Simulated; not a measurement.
Computed with an electronic-structure code on PBE0-D4/def2-TZVP structures; ΔE is electronic, products minus reactants. CCSD(T)/CBS is the MP2 limit (def2-TZVPP, def2-QZVPP) plus CCSD(T) − MP2 in def2-TZVPP, frozen cores. Functionals use def2-TZVPP. One conformer a species, not always the lowest.

`CO[Si](C)(N)Cl` + `[AlH2][NH][SiH2][SiH3]` → `CO[Si](N)([SiH3])Cl` + `C[SiH2][NH][AlH2]`  (redistribution)

```
             level  ΔE (kJ/mol)
            PBE-D4          8.1
           PBE0-D4         10.0
            r2SCAN         10.0
     HF/def2-TZVPP         10.3
   CCSD/def2-TZVPP         10.5
CCSD(T)/def2-TZVPP         10.0
SCS-MP2/def2-QZVPP          7.6
      HF/CBS(def2)         10.0
```

(1) What does CCSD(T)/CBS give? (An estimate is asked.)

Largest T1 diagnostic among the species: 0.013.

## Answers

(1) The calculation gave: +8.7 kJ/mol. The listed levels differ from it by -0.6, 1.3, 1.3, 1.6, 1.8, 1.3, -1.1, 1.3 kJ/mol.

CCSD(T)/CBS has its own doubt, a few kJ/mol and more with outer-core shells, so smaller differences from it don't rank the levels.

Wall times of runs on species here: CCSD(T)/def2-TZVPP single point (4 runs), 4.8 s to 1.8 min each. They ran on 2 to 4 threads of AMD EPYC 7R13 or Arm Neoverse V1, plus one NVIDIA H100 GPU for 2 of the runs. Shared hosts and GPUs; development build.
